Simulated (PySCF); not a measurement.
**Static response to an electric field**

Compound: B(NHMe2)Cl3, C2H7BCl3N.
Cartesian coordinates in Å at the PBE0-D3(BJ)/def2-SVP level; atoms count from 1:
```xyz
14
C2H7BCl3N angstrom
B      0.1267    0.2871   -1.4659
N      0.1585    0.2859    0.1712
C      0.9578   -0.8170    0.7418
C     -1.1856    0.3392    0.7820
H      0.6385    1.1674    0.3794
H      1.9662   -0.7810    0.3162
H      0.4834   -1.7640    0.4570
H      0.9937   -0.7247    1.8359
H     -1.0970    0.4100    1.8745
H     -1.7238    1.2042    0.3804
H     -1.7225   -0.5760    0.5041
Cl     1.8801    0.3640   -2.0029
Cl    -0.7751    1.8117   -1.9466
Cl    -0.7201   -1.2506   -1.9839
```

Level: wB97X-D/def2-SVPD (PySCF), static field, nuclei fixed, core orbitals frozen in the response. The polarisability tensor in these axes (au):

```
x   88.86 -1.72 -1.41
y   -1.72 86.70 -2.51
z   -1.41 -2.51 87.11
```

**Question.** Give the principal values, the mean and the anisotropy Δα = √{½[(α1 − α2)² + (α2 − α3)² + (α1 − α3)²]}.

**Answer.** Principal values 83.47, 89.39 and 89.81 au; mean 87.56 au = 12.97 Å³ = 14.44 × 10⁻⁴⁰ C²·m²/J; Δα = 6.14 au (7 % of the mean).

**Question.** What is the dipole moment, and where does it point?

**Answer.** (-0.07, -0.36, 6.58) D, 6.59 D in size, pointing from the negative to the positive side. Measured along this direction, the outermost atoms are Cl12 and Cl13 at the negative end and H8 and H9 at the positive end.

**Question.** Give the eigenvalues of the traceless quadrupole moment Θ = ½Σq(3rr − r²1), origin at the centre of nuclear charge.

**Answer.** -5.51, -3.13, 8.64 D·Å. The values depend on the origin, since the dipole doesn't vanish. The electronic extent ⟨r²⟩ about the same centre is 1292 bohr², a root-mean-square distance of 2.10 Å for the 82 electrons.

**Question.** Refractivity n − 1 of an ideal gas of it at 298.15 K and 1 atm, from the electronic α?

**Answer.** N = p/kT = 2.4615 × 10¹⁹ cm⁻³, so n − 1 = 2π × N × 12.97 × 10⁻²⁴ cm³ = 2007 × 10⁻⁶ at long wavelengths, for an ideal gas.

**Question.** How large is μ²/3kT at 400 K beside α?

**Answer.** In Gaussian units μ²/3kT = 262.39 Å³ against 12.97 Å³, a ratio of 20.22; the Debye molar polarisation (4π/3)N_A(α + μ²/3kT) is 694.6 cm³/mol, leaving out the vibrational part.

**Question.** Find the Langevin capture rate constant for H3O+ (19.018 u) meeting this molecule (160.974 u), k = 2.342 × 10⁻⁹ cm³/s × √(α in Å³ / reduced mass in u).

**Answer.** The reduced mass is 17.01 u, so k = 2.05 × 10⁻⁹ cm³/s. The formula leaves out the permanent dipole, which adds to the capture rate.

Isolated species at its PBE0-D3(BJ)/def2-SVP geometry, gas phase.

Timing: the TDDFT wB97X-D/def2-SVPD run behind this (14 atoms in its input) needed 4.5 min (wall time) on one thread of Arm Neoverse V1, with a peak memory of 1.2 GiB. The host was shared with other jobs.
